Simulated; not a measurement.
Reactions of CH7ClOSi2 (`[SiH3]OC[SiH2]Cl`).

Gas-phase electronic energies from the program, PBE0-D4/def2-TZVP geometries. CCSD(T)/CBS is the MP2 limit (def2-TZVPP, def2-QZVPP) plus CCSD(T) − MP2 in def2-TZVPP, frozen cores. This one scheme is used for every species. DFT in def2-TZVPP. For Ga, Ge outer-core shells are correlated without core-valence functions, which leaves a few kJ/mol of doubt a bond. Scalar relativity is left out up to krypton. One conformer a species, not always the lowest.

| reaction | B2PLYP (eV) | CCSD(T)/CBS(def2) (eV) |
| --- | --- | --- |
| `[SiH3]OC[SiH2]Cl` + `N[CH]([SiH3])[ZnH]` → `NC([SiH3])[SiH2]Cl` + `[SiH3]O[CH2][ZnH]` | -0.04 | -0.07 |
| `[SiH3]OC[SiH2]Cl` + `[OH][Ga]([OH])[Cl]` → `[OH][Ga]([Cl])[O][SiH3]` + `OC[SiH2]Cl` | -0.10 | -0.12 |
| `[SiH3]OC[SiH2]Cl` + `BO` → `BOCO[SiH3]` + `[SiH3]Cl` | 0.39 | 0.43 |
| `[SiH3]OC[SiH2]Cl` + `C[NH][GeH2][Cl]` → `C[N]([SiH2]Cl)[GeH2][Cl]` + `CO[SiH3]` | -0.80 | -0.84 |
| `[SiH3]OC[SiH2]Cl` + `F[SiH2][O][ZnH]` → `F[SiH2]O[SiH2]Cl` + `[SiH3]O[CH2][ZnH]` | -0.11 | -0.09 |
| `[SiH3]OC[SiH2]Cl` + `N[SiH2]O[SiH3]` → `[SiH3]N[SiH2]O[SiH3]` + `OC[SiH2]Cl` | 0.39 | 0.32 |

Largest T1 diagnostic: 0.015, for `F[SiH2][O][ZnH]`.

Wall-clock times of runs on species here: PBE0-D4/def2-TZVP vibrational analysis (11 runs), 13 s to 3.2 min each. They ran on 2 to 4 threads of various AMD EPYC, Arm Neoverse and Intel Xeon processors (where recorded). Some shared hosts; development build.
